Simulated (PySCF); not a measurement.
Cartesian coordinates in Å; atom numbers follow the order of the lines, from 1:
```xyz
25

W    -0.7711   -0.7660   -0.7705
C    -0.7786   -0.7708    1.3418
N    -0.8000   -0.7930    2.5176
C    -0.8557   -0.8658    3.9141
H    -0.6213   -1.8859    4.2574
H    -1.8625   -0.6023    4.2753
H    -0.1318   -0.1713    4.3689
C    -0.7547   -0.7620   -2.8108
O    -0.7428   -0.7611   -3.9629
C     1.3412   -0.7685   -0.7666
N     2.5170   -0.7902   -0.7856
C     3.9130   -0.8624   -0.8575
H     4.2653   -0.5484   -1.8527
H     4.2559   -1.8938   -0.6784
H     4.3758   -0.2070   -0.1029
C    -2.8114   -0.7630   -0.7732
O    -3.9637   -0.7622   -0.7741
C    -0.7752    1.3468   -0.7718
N    -0.7981    2.5227   -0.7866
C    -0.8803    3.9184   -0.8544
H    -1.9078    4.2550   -0.6439
H    -0.5984    4.2739   -1.8581
H    -0.2053    4.3842   -0.1194
C    -0.7636   -2.8057   -0.7672
O    -0.7558   -3.9580   -0.7679
```

Geometry: PBE0-D3(BJ)/def2-SVP; GIAO absolute shieldings from PySCF 2.14, gas phase, scalar relativity only through the core potential, averaged over equivalent atoms.

At wB97X-D/pcSseg-1 (def2-TZVP on W) (340 basis functions):
```json
{"atoms": "C8/C16/C24", "σ (ppm)": "-35.6"}
{"atoms": "C2/C10/C18", "σ (ppm)": "4.2"}
{"atoms": "C4/C12/C20", "σ (ppm)": "157.4"}
{"atoms": "N3/N11/N19", "σ (ppm)": "92.8"}
{"atoms": "H5/H6/H7/H13/H14/H15/H21/H22/H23", "σ (ppm)": "28.22"}
{"atoms": "O9/O17/O25", "σ (ppm)": "-69.3"}
```

**Question.** Estimate the result of repeating the calculation with PBE0/pcSseg-1 (def2-TZVP on W).

**Answer.** 
```csv
atoms,σ at PBE0/pcSseg-1 (def2-TZVP on W),change
C8/C16/C24,-33.7,+1.9
C2/C10/C18,6.6,+2.4
C4/C12/C20,157.9,+0.5
N3/N11/N19,96.0,+3.2
H5/H6/H7/H13/H14/H15/H21/H22/H23,28.02,-0.20
O9/O17/O25,-68.3,+1.0
```

The largest change is at N3/N11/N19 (nitrogen bonded to 2 C). Cost: 340 basis functions. The order of the carbon signals is the same at both levels.

W is described by an effective core potential, so it has no shielding of its own here; spin–orbit effects on the atoms bonded to it, which can be large, are absent, and the values of these neighbours are rough.

Wall-clock times with 25 atoms in the input: PBE0/pcSseg-1 W:def2-TZVP NMR shielding, 2 min; wB97X-D/pcSseg-1 W:def2-TZVP NMR shielding, 2 min. They ran on 2 threads of Intel Xeon Platinum 8488C. Each time covers all that its run computed. The hosts were shared with other jobs, which can slow a run.
